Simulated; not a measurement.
Reactions of AlClH7NSi2 (`[SiH3][NH][AlH][SiH2]Cl`).

Gas-phase electronic energies from the program, PBE0-D4/def2-TZVP geometries. CCSD(T)/CBS adds triple-zeta CCSD(T) − MP2 to the extrapolated MP2 energy (def2 sets, frozen cores). This one scheme is used for every species. Functionals use def2-TZVPP. B3LYP here is the variant with VWN-RPA as its local correlation; programs differ in this. For Ge, Se outer-core shells are correlated without core-valence functions, which leaves a few kJ/mol of doubt a bond. Scalar relativity is left out up to krypton. One conformer a species, not always the lowest.

```
                                                                                               reaction  MP2/CBS(def2) (kJ/mol)  PBE-D4 (kJ/mol)  B3LYP-D4 (kJ/mol)
                                   `[SiH3][NH][AlH][SiH2]Cl` + `BN` → `BN[SiH2]Cl` + `[AlH2][NH][SiH3]`                     -56              -25                -43
                        `[SiH3][NH][AlH][SiH2]Cl` + `CNC[SeH]` → `[SiH3][NH][AlH][SeH]` + `CNC[SiH2]Cl`                    -166             -139               -150
    `[SiH3][NH][AlH][SiH2]Cl` + `[NH2][Al]([F])[SH]` → `F[SiH2][AlH][NH][SiH3]` + `[NH2][Al]([SH])[Cl]`                      -1                1                 -3
`[SiH3][NH][AlH][SiH2]Cl` + `F[SiH2][O][GeH2][Cl]` → `Cl[SiH2][O][GeH2][Cl]` + `F[SiH2][AlH][NH][SiH3]`                      20               18                 18
          `[SiH3][NH][AlH][SiH2]Cl` + `F[SiH2]C[SiH2]F` → `F[SiH2][AlH][NH][SiH3]` + `F[SiH2]C[SiH2]Cl`                      13               12                 12
                  `[SiH3][NH][AlH][SiH2]Cl` + `F[SiH]1CC1` → `Cl[SiH2][SiH]1CC1` + `[F][AlH][NH][SiH3]`                     -82              -74                -72
```

**Question.** Give the CCSD(T)/CBS values in the same order. (Estimate.)

**Answer.** The calculation gave: -48, -157, -3, 20, 13, -75 kJ/mol.

Largest T1 diagnostic: 0.012, for `BN`.

Wall times of runs on species here (6 to 13 atoms): PBE-D4/def2-TZVPP single point (17 runs), 0.7 to 3.6 s each; PBE0-D4/def2-TZVPP single point (17 runs), 0.65 to 6 s each; B3LYP-D4/def2-TZVPP single point (17 runs), 0.8 to 8.5 s each; PBE0-D4/def2-TZVP relaxation (17 runs), 3.3 to 89 s each; CCSD(T)/def2-TZVPP single point (17 runs), 2.1 s to 5.3 min each; PBE0-D4/def2-TZVP vibrational analysis (11 runs), 9 s to 4 min each. They ran on 2 to 4 threads of various AMD EPYC, Arm Neoverse and Intel Xeon processors (where recorded). Some hosts were shared, so the times are rough. The program was a development build.
